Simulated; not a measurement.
All-electron atom: Lr60+ in [Kr] 4d7 (the NIST ground configuration).

All-electron calculation, scalar-relativistic Kohn-Sham, SCAN, spin-polarised, spherical densities, finite nucleus; open shells are filled with parallel spins first (spin-orbit coupling, left out, can overturn this in heavy ions); meta-GGA in the generalised Kohn-Sham scheme; Fermi nuclear charge, rms radius 5.95 fm (estimated from 0.836 A^(1/3) + 0.57 fm). Program: a radial shooting solver on a logarithmic mesh with Libxc functionals.

Energy parts (hartree):
| part | energy |
|---|---|
| total | -34660.2008 |
| kinetic | 43747.4198 |
| electron-nucleus | -84415.1430 |
| Hartree | 6448.1670 |
| exchange-correlation | -440.6447 |

Orbitals (lengths in bohr, moments of r in powers of bohr; <r^-3> diverges for s and p1/2; r(max) is where P^2 peaks; r(90%) holds 90 % of the orbital's charge):
orbital  occ.  eigenvalue (hartree)    r(max)  r(90%)  <r^-3>
1s up       1             -5780.302  0.006490  0.0215       -
1s down     1             -5780.290  0.006490  0.0215       -
2s up       1             -1232.551   0.04012  0.0753       -
2s down     1             -1232.412   0.04012  0.0753       -
2p up       3             -1001.913   0.03565  0.0760   78230
2p down     3             -1001.766   0.03564  0.0760   78240
3s up       1             -411.6088    0.1142   0.181       -
3s down     1             -411.5082    0.1142   0.181       -
3p up       3             -348.4123    0.1197   0.193   20410
3p down     3             -348.2991    0.1197   0.193   20410
3d up       5             -303.9912   0.09846   0.182    2010
3d down     5             -303.8166   0.09851   0.182    2009
4s up       1             -187.9160    0.2449   0.354       -
4s down     1             -187.3315    0.2449   0.354       -
4p up       3             -165.2251    0.2630   0.381    6869
4p down     3             -164.6599    0.2630   0.381    6855
4d up       5             -147.4906    0.2596   0.387   672.0
4d down     2             -146.9283    0.2595   0.388   671.8

The highest occupied level is 4d down at -3998.1 eV. Summed over all electrons, <r^2> = 1.528 bohr^2, which gives a Langevin (diamagnetic) susceptibility term of -1.21 x 10^-6 cm^3/mol. For comparison, the ionisation energy in NIST's Atomic Spectra Database is 3996 eV (theoretical). In exact Kohn-Sham theory the highest level is minus the ionisation energy, but local and semilocal functionals leave it too shallow, through self-interaction and a potential that decays too fast; potentials with the right tail come closer. The spin density at the nucleus is -20.7 e/bohr^3 (1s -41.1, 2s -94.8, 3s 103.8, 4s 11.3).

The calculation behind this took 0.2 s (wall time) on one thread (processor not recorded).
